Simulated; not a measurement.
`CC[Si](N)(N)Cl` → `CCN` + `N[Si]Cl`  (silylene formation by 1,1-elimination)

Program: an electronic-structure code. Geometries: PBE0-D4/def2-TZVP. ΔE: electronic, gas phase. CCSD(T)/CBS is the MP2 limit (def2-TZVPP, def2-QZVPP) plus CCSD(T) − MP2 in def2-TZVPP, frozen cores. This one scheme is used for every species. Functionals use def2-TZVPP. One conformer a species, not always the lowest.

| level | ΔE (eV) |
| --- | --- |
| PBE-D4 | 2.61 |
| r2SCAN-D4 | 2.90 |
| HF/def2-QZVPP | 2.64 |
| CCSD/CBS(def2) | 2.81 |

Problem. What does CCSD(T)/CBS give? (Best estimate.)

Solution. Computed: +2.82 eV. The listed levels differ from it by -0.21, 0.08, -0.18, -0.01 eV.

Largest T1 diagnostic among the species: 0.013.

The D4 term adds +0.26 eV with B3LYP and +0.14 eV with PBE0; it sums over pairs of atoms, weighted by their polarisabilities, and B3LYP, whose exchange is more repulsive, gets the larger term. In def2-TZVPP, CCSD(T) changes the Hartree–Fock value by +0.11 eV (the triples alone add +0.01 eV) and MP2 changes it by +0.33 eV.

B3LYP here is the variant with VWN-RPA as its local correlation; programs differ in this.

CCSD(T)/CBS has its own doubt, a few kJ/mol and more with outer-core shells, so smaller differences from it don't rank the levels.

Wall times of runs on species here (5 to 15 atoms): PBE-D4/def2-TZVPP single point (3 runs), 1.2 to 5.5 s each on 2 threads, plus one NVIDIA H100 GPU for one of the runs; CCSD(T)/def2-QZVPP single point, 6.5 min on 2 threads. The processor was AMD EPYC 7R13 (where recorded). Some hosts and some GPUs were shared, and the program was a development build.
